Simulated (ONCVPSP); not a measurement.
# Pseudopotential generation for actinium (Ac): ONCV, PBE, scalar-relativistic.

Ac, optimised norm-conserving Vanderbilt (ONCV), made with ONCVPSP 4.0.1 (PBE, scalar-relativistic). Core [Xe] 4f14 5d10, reference 6s2 6p6 6d1 7s1 (charge +1). Waves: 6s+7s: rc 2.85 bohr, ncon 4, nbas 9, qcut 4.6 1/bohr, 2 projectors; 6p: rc 2.70 bohr, ncon 4, nbas 8, qcut 6.3 1/bohr, 2 projectors, debl 0.6 Ha; 6d: rc 4.00 bohr, ncon 4, nbas 9, qcut 3.1 1/bohr, 2 projectors, debl 2.3 Ha; f scattering state at 0.14 Ha: rc 4.00 bohr, ncon 3, nbas 6, qcut 3 1/bohr, 1 projector. Local part: polynomial inside 2.60 bohr (lpopt 5, dvloc0 6 Ha). Core correction: none.

In the p channel the program set the typed energies aside and used -0.951, 0.250 Ha. In the f channel the program set the typed energies aside and used -0.206 Ha.

All-electron outer shells of the reference configuration (PBE, scalar-relativistic, ld1.x):

| shell | level (eV) | outermost node (bohr) | outermost maximum (bohr) |
| --- | --- | --- | --- |
| 6s | -46.37 | 0.84 | 1.45 |
| 6p | -25.87 | 0.95 | 1.75 |
| 7s | -8.67 | 1.89 | 3.57 |
| 6d | -7.45 | 1.17 | 2.55 |

Q: Estimate the cutoffs (Ha) at which the residual kinetic energy of the hardest occupied pseudo-wave falls to 1 and 0.1 mHa per electron.

A: 10 Ha and 13 Ha.

Q: Does the potential have ghost states?

A: No bound ghost flagged; no localised positive-energy state flagged.

Q: Which valence shell sets the plane-wave cutoff?

A: 6p: 10 Ha for 1 mHa per electron, against 7 Ha for 7s.

Q: Tests: 6s2 6p6 6d1 7s2; 6s2 6p6 6d1 7s0; 6s2 6p6 6d0 7s0; 6s2 6p6 6d0 7s2. Which has the largest error in its energy relative to the reference configuration, and how large is it?

A: 6s2 6p6 6d0 7s0, with +20 meV (all-electron minus pseudo) on +28.33 eV.

Run time: the ONCVPSP run behind this took 4.3 s on one thread (processor not recorded).
